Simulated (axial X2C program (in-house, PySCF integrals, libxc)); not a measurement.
**McF⁺: from Re and ωe to a spectrum**

A bond curve at the PBE0 level, 2c in a model world with the speed of light multiplied by 2, was computed with an in-house relativistic program for diatomic molecules (basis Mc dyall-v2z [11s12p10d6f], F dyall-v2z [5s4p1d] (cores contracted in-house)) for the state Ω = 1/2 (⟨Sz⟩ = -0.49, ⟨Lz⟩ = 0.99 at PBE0). Its fit gives Re = 2.0950 Å, ωe = 590.6 cm⁻¹, ωexe = 2.13 cm⁻¹ and αe = 1.105e-03 cm⁻¹; the masses are 290.0000 and 18.9984 u. Two-component means X2C with spin–orbit coupling and atomic mean-field Coulomb and Gaunt terms.

Question: Find the reduced mass, Be and the force constant.

Answer: From the PBE0 values: μ = 17.8303 u. Be = 16.8576/(μ Re²) = 0.2154 cm⁻¹. k = 5.8918×10⁻⁷ μ ωe² = 3.66 mdyn/Å.

Question: Where do the fundamental and the first overtone lie?

Answer: ν(1←0) = ωe − 2ωexe = 586.3 cm⁻¹; ν(2←0) = 2ωe − 6ωexe = 1168.4 cm⁻¹.

Question: A Morse curve ties αe to the other constants (Pekeris). How well does that hold?

Answer: αe(Morse) = 6Be²/ωe × (√(ωexe/Be) − 1) = 1.011e-03 cm⁻¹; the PBE0 curve gives 1.105e-03 cm⁻¹, a ratio of 0.91.

Question: Estimate the centrifugal constant by the Kratzer relation.

Answer: D = 4Be³/ωe² = 1.15e-07 cm⁻¹.

Question: Estimate De from a Morse curve and compare with the computed well depth of 3.575 eV to Mc+ + F.

Answer: De(Morse) = ωe²/(4ωexe) = 5.076 eV against 3.575 eV computed, a ratio of 1.42. The extrapolation overshoots: the well softens faster than a Morse curve, or the lowest atomic limit lies below the one to which the curve heads.

Occupations by symmetry block were frozen at the best pattern of an incomplete PBE0 search. De is counted from the lowest determinant-based energies of the atoms at the same level, without counterpoise correction. Density functionals use the spin component along the axis (collinear). A 2c atom that is not at its ground J level misses part of its spin–orbit lowering, and De is too large by that part (0.04 eV or less for light atoms). This holds for PBE0. The functionals have no current-density term, which raises determinants with orbital currents, atoms included.

Cost: the run behind this (2 atoms in its input) needed 9.6 s on one thread of Arm Neoverse N1. The host was shared, so the time is rough.
